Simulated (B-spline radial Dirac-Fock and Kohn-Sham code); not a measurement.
# X-ray lines that fill the 3p3/2 vacancy in Th⁴⁺

System: Th⁴⁺, configuration [Xe] 4f14 5d10 6s2 6p6.

These are calculated numbers from a radial finite-basis atomic code; the model is independent-particle radiative and Coulomb Auger rates from relativistic LDA hole-state orbitals, with Dirac-Fock energies.

| line | multipole | energy (eV) | width (meV) | share (%) |
| --- | --- | --- | --- | --- |
| M3-M4 | E1 | 560.6 | 0.154 | 0.127 |
| M3-M5 | E1 | 719.3 | 3.12 | 2.56 |
| M3-N1 | E1 | 2717.5 | 18.4 | 15.1 |
| M3-N2 | E2 | 2876.2 | 0.0607 | 0.0498 |
| M3-N3 | E2 | 3080.1 | 0.0510 | 0.0418 |
| M3-N4 | E1 | 3334.9 | 8.99 | 7.37 |
| Mγ | E1 | 3372.6 | 68.0 | 55.7 |
| M3-N6 | E2 | 3709.0 | 0.155 | 0.127 |
| M3-N7 | E2 | 3718.3 | 0.918 | 0.753 |
| M3-O1 | E1 | 3755.8 | 4.61 | 3.78 |
| M3-O4 | E1 | 3960.0 | 1.88 | 1.55 |
| M3-O5 | E1 | 3966.9 | 14.6 | 11.9 |
| M3-P1 | E1 | 4010.6 | 1.01 | 0.830 |

The listed lines hold 100.0 % of the radiative rate. The radiative width is 0.122 eV in the length form and 0.121 eV in the velocity form; the two differ because the transition energies are not eigenvalue differences of the potential that gave the orbitals.
